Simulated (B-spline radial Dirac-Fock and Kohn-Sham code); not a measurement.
The N5-O23O23 Auger spectrum of No⁷⁺

System: the No⁷⁺ ion, [Rn] 5f9.

These are calculated numbers from a B-spline atomic structure program; the model is ΔSCF Dirac-Fock with Breit, self-energy and vacuum polarisation, finite nucleus, configuration average. The two-hole levels come from diagonalising the Coulomb interaction among the jj configurations; intensities are independent-particle Coulomb rates. Kinetic energies are from the vacuum level. Correlation and solid-state effects are left out. Open outer shells are spectators and are not coupled to the holes.

```
kinetic energy (eV)  J  leading jj holes (weight)  leading LS term (weight)  intensity (%)
              109.9  0                O2O2 (1.00)                ³P0 (0.64)            7.9
              222.7  2                O2O3 (1.00)                ¹D2 (0.69)           68.0
              226.0  1                O2O3 (1.00)                ³P1 (1.00)            3.1
              329.5  0                O3O3 (1.00)                ¹S0 (0.64)            2.2
              336.0  2                O3O3 (1.00)                ³P2 (0.69)           18.8
```

The strongest line, by its leading LS label ¹D2, lies at 222.7 eV. The mean weight of the leading component is 1.00 in jj and 0.73 in LS coupling, so jj labels describe these levels better.

Run: 88 s of CPU time on 1 thread of Neoverse-N1 (shared host), peak memory 0.62 GiB.
